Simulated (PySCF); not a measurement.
Isomers of C3H10O2S2Si2, mass 197.966 u with the commonest isotopes. Level of theory: PBE0/pcSseg-1 in PySCF (dipole) on a GFN2-xTB geometry, gas phase. One conformer each, none proved a minimum here; rigid rotors.

**Question.** Order these by rotational constant B, smallest first.
A. `[OH:1][Si:2]1([CH2:3][O:4][SiH3:5])[S:6][CH2:7][CH2:8][S:9]1` with H–O1–Si2–C3 9°, O1–Si2–C3–O4 -13°, Si2–C3–O4–Si5 -161°, O1–Si2–S6–C7 93°, Si2–S6–C7–C8 49°, S6–C7–C8–S9 -61°, C7–C8–S9–Si2 36°
B. `[OH:1][Si@@:2]1([O:3][SiH3:4])[CH2:5][S:6][CH2:7][CH2:8][S:9]1` with H–O1–Si2–O3 70°, O1–Si2–O3–Si4 -171°, O1–Si2–C5–S6 177°, Si2–C5–S6–C7 -60°, C5–S6–C7–C8 74°, S6–C7–C8–S9 -82°
C. `[OH:1][Si:2]1([O:3][CH2:4][SiH3:5])[S:6][CH2:7][CH2:8][S:9]1` with H–O1–Si2–O3 -178°, O1–Si2–O3–C4 28°, Si2–O3–C4–Si5 79°, O1–Si2–S6–C7 -109°, Si2–S6–C7–C8 -40°, S6–C7–C8–S9 61°, C7–C8–S9–Si2 -45°

**Answer.** A (452.9 MHz), C (579.8 MHz), B (770.4 MHz).

**Question.** Order these by dipole moment, largest first.
A. `[OH:1][Si@@:2]1([O:3][SiH3:4])[CH2:5][S:6][CH2:7][CH2:8][S:9]1` with H–O1–Si2–O3 70°, O1–Si2–O3–Si4 -171°, O1–Si2–C5–S6 177°, Si2–C5–S6–C7 -60°, C5–S6–C7–C8 74°, S6–C7–C8–S9 -82°
B. `[OH:1][Si:2]1([O:3][CH2:4][SiH3:5])[S:6][CH2:7][CH2:8][S:9]1` with H–O1–Si2–O3 -178°, O1–Si2–O3–C4 28°, Si2–O3–C4–Si5 79°, O1–Si2–S6–C7 -109°, Si2–S6–C7–C8 -40°, S6–C7–C8–S9 61°, C7–C8–S9–Si2 -45°
C. `[OH:1][Si:2]1([CH2:3][O:4][SiH3:5])[S:6][CH2:7][CH2:8][S:9]1` with H–O1–Si2–C3 9°, O1–Si2–C3–O4 -13°, Si2–C3–O4–Si5 -161°, O1–Si2–S6–C7 93°, Si2–S6–C7–C8 49°, S6–C7–C8–S9 -61°, C7–C8–S9–Si2 36°

**Answer.** C (1.69 D), B (1.29 D), A (1.00 D).

**Question.** Order these by rotational constant C, smallest first.
A. `[OH:1][Si@@:2]1([O:3][SiH3:4])[CH2:5][S:6][CH2:7][CH2:8][S:9]1` with H–O1–Si2–O3 70°, O1–Si2–O3–Si4 -171°, O1–Si2–C5–S6 177°, Si2–C5–S6–C7 -60°, C5–S6–C7–C8 74°, S6–C7–C8–S9 -82°
B. `[OH:1][Si:2]1([O:3][CH2:4][SiH3:5])[S:6][CH2:7][CH2:8][S:9]1` with H–O1–Si2–O3 -178°, O1–Si2–O3–C4 28°, Si2–O3–C4–Si5 79°, O1–Si2–S6–C7 -109°, Si2–S6–C7–C8 -40°, S6–C7–C8–S9 61°, C7–C8–S9–Si2 -45°
C. `[OH:1][Si:2]1([CH2:3][O:4][SiH3:5])[S:6][CH2:7][CH2:8][S:9]1` with H–O1–Si2–C3 9°, O1–Si2–C3–O4 -13°, Si2–C3–O4–Si5 -161°, O1–Si2–S6–C7 93°, Si2–S6–C7–C8 49°, S6–C7–C8–S9 -61°, C7–C8–S9–Si2 36°

**Answer.** C (411.5 MHz), B (500.5 MHz), A (671.5 MHz).

```csv
SMILES,point group,Ia (u·Å²),Ib (u·Å²),Ic (u·Å²),κ,μa (D),μb (D),μc (D)
O[Si@@]1(O[SiH3])CSCCS1,C1,531.44,655.96,752.60,-0.29,0.26,0.23,0.93
O[Si]1(CO[SiH3])SCCS1,C1,281.64,1115.77,1228.22,-0.94,0.85,0.20,1.44
O[Si]1(OC[SiH3])SCCS1,C1,341.67,871.63,1009.75,-0.84,0.62,0.68,0.90
```

Cost: 3 timed runs behind this (PBE0/pcSseg-1 NMR shielding; inputs of 19 atoms) needed 38 to 58 s of wall time each, on one thread of AMD EPYC 9R45 or Intel Xeon Platinum 8375C. The hosts were shared with other jobs.
